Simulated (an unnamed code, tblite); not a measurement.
Removing and adding an electron: Au(NCMe)Cl (C₂H₃AuClN). Charge 0, multiplicity 1. Geometry: PBE0-D4/def2-SVP. The unnamed code, gas phase; energy differences of separate SCF runs; the oxidised species was run as a doublet alone; the reduced species was run as a doublet alone.

Cartesian coordinates in Å:
```
Au 1.6254 1.1490 -1.9557
N 0.4668 0.3428 -0.5630
C -0.2030 -0.1364 0.2442
C -1.0442 -0.7364 1.2562
H -0.5723 -1.6523 1.6409
H -2.0237 -0.9916 0.8262
H -1.1905 -0.0322 2.0881
Cl 2.9415 2.0571 -3.5368
```

In the def2 sets Au takes a core potential; there is no spin–orbit coupling. The xTB rows come from tblite. HOMO above LUMO, or a gap near zero within one spin, warns that the state may not be the lowest or that an electron is smeared out.

```json
{"level": "GFN1-xTB", "−HOMO (eV)": "11.06", "vertical IE (eV)": "13.91", "−LUMO (eV)": "7.84", "vertical EA (eV)": "4.65", "HOMO–LUMO gap (eV)": "3.22", "IE − EA (eV)": "9.26", "remarks": "–"}
{"level": "GFN2-xTB", "−HOMO (eV)": "9.87", "vertical IE (eV)": "13.26", "−LUMO (eV)": "7.60", "vertical EA (eV)": "3.77", "HOMO–LUMO gap (eV)": "2.27", "IE − EA (eV)": "9.49", "remarks": "–"}
{"level": "PBE-D4/def2-TZVP", "−HOMO (eV)": "5.80", "vertical IE (eV)": "8.99", "−LUMO (eV)": "1.89", "vertical EA (eV)": "–", "HOMO–LUMO gap (eV)": "3.91", "IE − EA (eV)": "–", "remarks": "gap within one spin near zero (+1 doublet)"}
{"level": "PBE-D4/def2-TZVPD", "−HOMO (eV)": "5.86", "vertical IE (eV)": "–", "−LUMO (eV)": "1.93", "vertical EA (eV)": "-0.16", "HOMO–LUMO gap (eV)": "3.93", "IE − EA (eV)": "–", "remarks": "HOMO above zero (-1 doublet)"}
{"level": "r2SCAN-D4/def2-TZVP", "−HOMO (eV)": "6.01", "vertical IE (eV)": "9.05", "−LUMO (eV)": "1.68", "vertical EA (eV)": "–", "HOMO–LUMO gap (eV)": "4.34", "IE − EA (eV)": "–", "remarks": "–"}
{"level": "r2SCAN-D4/def2-TZVPD", "−HOMO (eV)": "6.06", "vertical IE (eV)": "–", "−LUMO (eV)": "1.71", "vertical EA (eV)": "-0.27", "HOMO–LUMO gap (eV)": "4.35", "IE − EA (eV)": "–", "remarks": "HOMO above zero (-1 doublet)"}
{"level": "PBE0-D4/def2-TZVP", "−HOMO (eV)": "6.97", "vertical IE (eV)": "9.12", "−LUMO (eV)": "0.95", "vertical EA (eV)": "–", "HOMO–LUMO gap (eV)": "6.02", "IE − EA (eV)": "–", "remarks": "–"}
{"level": "PBE0-D4/def2-TZVPD", "−HOMO (eV)": "7.02", "vertical IE (eV)": "–", "−LUMO (eV)": "0.99", "vertical EA (eV)": "-0.24", "HOMO–LUMO gap (eV)": "6.03", "IE − EA (eV)": "–", "remarks": "HOMO above zero (-1 doublet)"}
```

   A HOMO above zero means that the electron is unbound at that level or that self-interaction error raises the level; the energy of removing that electron tells which. Raw xTB energy differences between charge states are shifted by several eV; the methods need an empirical correction for them. A negative affinity means that the extra electron isn't bound; its size then hangs on the basis.

Wall-clock times with 8 atoms in the input: PBE0-D4/def2-TZVP single point in the unnamed code (2 runs), 1.8 to 18 s each on 4 threads; PBE-D4/def2-TZVP single point in the unnamed code (2 runs), 1.6 to 19 s each on 4 threads; PBE-D4/def2-TZVPD single point in the unnamed code (2 runs), 2 to 22 s each on 4 threads; PBE0-D4/def2-TZVPD single point in the unnamed code (2 runs), 2.5 to 24 s each on 4 threads; r2SCAN-D4/def2-TZVPD single point in the unnamed code (2 runs), 3.9 to 45 s each on 4 threads; r2SCAN-D4/def2-TZVP single point in the unnamed code (2 runs), 2.9 to 48 s each on 4 threads. They ran on Arm Neoverse V2. The hosts were shared with other jobs. The unnamed code was a development build.
